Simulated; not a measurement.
Consider the formal loss of a carbene: `F[CH](F)[GaH2]` → `[CH]F` + `[F][GaH2]`.

Program: an electronic-structure code. Geometries: PBE0-D4/def2-TZVP. ΔE: electronic, gas phase. CCSD(T)/CBS is the MP2 limit (def2-TZVPP, def2-QZVPP) plus CCSD(T) − MP2 in def2-TZVPP, frozen cores. This one scheme is used for every species. Functionals use def2-TZVPP. B3LYP here is the variant with VWN-RPA as its local correlation; programs differ in this. HSE06 is defined as in plane-wave codes. For Ga outer-core shells are correlated without core-valence functions, which leaves a few kJ/mol of doubt a bond. Scalar relativity is left out up to krypton.

| level | ΔE (eV) | difference from CCSD(T)/CBS |
| --- | --- | --- |
| LDA (SPW92) | 2.99 | 0.84 |
| PBE-D4 | 2.45 | 0.30 |
| revPBE-D4 | 2.32 | 0.17 |
| BLYP-D4 | 2.12 | -0.03 |
| r2SCAN-D4 | 2.41 | 0.26 |
| B97M-V | 2.16 | 0.01 |
| PBE0-D4 | 2.48 | 0.33 |
| B3LYP-D4 | 2.20 | 0.05 |
| r2SCANh-D4 | 2.42 | 0.27 |
| r2SCAN0-D4 | 2.43 | 0.28 |
| HSE06-D4 | 2.48 | 0.33 |
| BHLYP-D4 | 2.20 | 0.05 |
| CAM-B3LYP-D4 | 2.27 | 0.12 |
| ωB97X-V | 2.26 | 0.11 |
| ωB97M-V | 2.19 | 0.04 |
| B2PLYP | 2.13 | -0.02 |
| PBE-QIDH | 2.39 | 0.24 |
| BLYP | 2.00 | -0.15 |
| r2SCAN | 2.40 | 0.25 |
| PBE0 | 2.43 | 0.28 |
| B3LYP | 2.11 | -0.04 |
| r2SCANh | 2.40 | 0.25 |
| r2SCAN0 | 2.41 | 0.26 |
| HSE06 | 2.43 | 0.28 |
| BHLYP | 2.12 | -0.03 |
| CAM-B3LYP | 2.22 | 0.07 |
| LC-ωPBE | 2.40 | 0.25 |
| RPA@PBE/def2-TZVPP | 1.88 | -0.27 |
| HF/def2-SVP | 1.83 | -0.32 |
| MP2/def2-SVP | 2.28 | 0.13 |
| CCSD/def2-SVP | 2.08 | -0.07 |
| CCSD(T)/def2-SVP | 2.10 | -0.05 |
| HF/def2-TZVPP | 1.64 | -0.51 |
| SCS-MP2/def2-TZVPP | 2.11 | -0.04 |
| CCSD/def2-TZVPP | 2.05 | -0.10 |
| CCSD(T)/def2-TZVPP | 2.08 | -0.07 |
| HF/def2-QZVPP | 1.61 | -0.54 |
| HF/CBS(def2) | 1.61 | -0.54 |
| MP2/CBS(def2) | 2.33 | 0.18 |
| CCSD/CBS(def2) | 2.12 | -0.03 |
| CCSD(T)/CBS | 2.15 | 0 |

Largest T1 diagnostic among the species: 0.018.

The D4 term adds +0.09 eV with B3LYP and +0.05 eV with PBE0; it sums over pairs of atoms, weighted by their polarisabilities, and B3LYP, whose exchange is more repulsive, gets the larger term. From PBE to PBE0 (25 % exact exchange), in def2-TZVPP and without D4, ΔE moves by +0.04 eV. Leaving LDA and LC-ωPBE aside and taking each functional with its dispersion term where it has one, the values spread over 0.35 eV, from BLYP-D4 to HSE06-D4. LDA lies +0.60 eV from PBE without D4.

CCSD(T)/CBS has its own doubt, a few kJ/mol and more with outer-core shells, so smaller differences from it don't rank the levels.

Wall times of runs on species here (3 to 7 atoms): revPBE-D4/def2-TZVPP single point (3 runs), 0.56 to 1.8 s each; CAM-B3LYP-D4/def2-TZVPP single point (3 runs), 0.7 to 2.9 s each; PBE0-D4/def2-TZVPP single point (3 runs), 0.71 to 2.5 s each; r2SCANh-D4/def2-TZVPP single point (3 runs), 1.2 to 4.3 s each; CCSD(T)/def2-TZVPP single point (3 runs), 1.8 to 79 s each; PBE0-D4/def2-TZVP vibrational analysis (3 runs), 5.5 to 91 s each. They ran on 2 threads of Arm Neoverse V2 (where recorded). Some hosts were shared, and the program was a development build.
